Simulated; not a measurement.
Results of a calculation; reference values are marked as such.
Exchange energies: the exact (Fock) value of the Kohn-Sham orbitals and density-functional approximations, as 100 (|E| - |E exact|)/|E exact|, negative where the magnitude is too small. Species: C4+ [He]; Rf2+ [Rn] 5f14 7s2; Yb2+ [Xe] 4f14; Mo [Kr] 4d5 5s1. Level of theory: non-relativistic Kohn-Sham, exchange-only LDA, spin-polarised, spherical densities, point nucleus (a radial shooting solver on a logarithmic mesh with Libxc functionals). Every spin shell is full or empty, so the densities are truly spherical. Functionals are evaluated on that one density, not self-consistently.

| functional | C4+ | Rf2+ | Yb2+ | Mo |
|---|---|---|---|---|
| exact (hartree) | -3.49162 | -527.251 | -275.417 | -119.645 |
| LDA | -14.09 | -3.34 | -3.80 | -5.15 |
| PBE | -1.78 | -0.30 | -0.08 | -0.38 |
| PBEsol | -6.10 | -1.58 | -1.64 | -2.35 |
| RPBE | -0.09 | -0.20 | +0.05 | -0.16 |
| PW86 | +0.01 | -0.44 | -0.06 | -0.04 |
| OPTX | -0.40 | +2.23 | +2.00 | +1.08 |
| AM05 | -10.87 | -3.19 | -3.57 | -4.77 |
| SOGGA | -6.32 | -1.59 | -1.65 | -2.37 |
| B86b | -0.83 | +0.01 | +0.28 | +0.07 |
| G96 | -0.17 | +0.51 | +0.73 | +0.39 |
| SCAN | +0.16 | 0.00 | +0.29 | +0.26 |

Cost: 4 timed runs behind this took 0.1 to 0.5 s of wall time each, on one thread (processor not recorded).
